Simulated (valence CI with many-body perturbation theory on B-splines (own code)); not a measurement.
Bh CII in three bases

Calculated by relativistic CI+MBPT: four valence electrons over a frozen Dirac-Fock core [He], radial functions for each j: 9 s, 9 p, 8 d, 6 f, 3 g, 1 h, with the one-electron correlation potential Σ1, the two-electron term Σ2, the three-electron term Σ3, Breit, model QED; selected CI, second order for the rest, scaled by the run's own slope (own B-spline code, finite nucleus).

The last digits are not significant, and no measured levels were compared; by estimate large intervals hold to a few tenths of a per cent, small ones and those within an open d or f shell to about a per cent.

The reference run has the lowest level (2s^2 2p1/2^2) J=0 and an ionisation energy of 46103.1 eV. Its largest variational space holds 19999 state functions.

Levels are named by their leading jj configuration (3d3/2^4 stands for four electrons in 3d with j = 3/2), which in mixed levels can hold well under half, so a name can repeat and another be missing. Letters in brackets count levels of one name in rising energy.

Changed runs:
A. basis 6 s, 6 p, 5 d, 3 f, 1 g
B. basis 5 s, 5 p, 4 d, 2 f

Excitation energies of the reference run in × 10³ cm⁻¹, and shifts in cm⁻¹:

```tsv
Level	Reference	A	B
(2s^2 2p1/2 2p3/2) J=1	70193	+1263	+1197
(2s^2 2p1/2 2p3/2) J=2	70284	+1591	+1834
(2s 2p1/2^2 2p3/2) J=2	74626	+1049	+272
(2s 2p1/2^2 2p3/2) J=1	75863	+1026	+472
(2s^2 2p3/2^2) J=2	141295	+2096	+1967
(2s^2 2p3/2^2) J=0	142197	+1848	+1814
(2s 2p1/2 2p3/2^2) J=2 [a]	144626	+1641	+635
(2s 2p1/2 2p3/2^2) J=3	144947	+2591	+2071
(2s 2p1/2 2p3/2^2) J=0	146092	+1260	+456
(2s 2p1/2 2p3/2^2) J=2 [b]	146365	+2296	+1988
(2s 2p1/2 2p3/2^2) J=1 [a]	146378	+2187	+1589
(2s 2p1/2 2p3/2^2) J=1 [b]	146429	+2112	+1493
Ionisation energy (eV)	46103.1	+0.21	+0.14
```

Run times: 3 timed runs behind this took 4.3 to 15 s of wall time each, on one thread of Arm Neoverse V2. The hosts were shared with other jobs, which can slow a run.
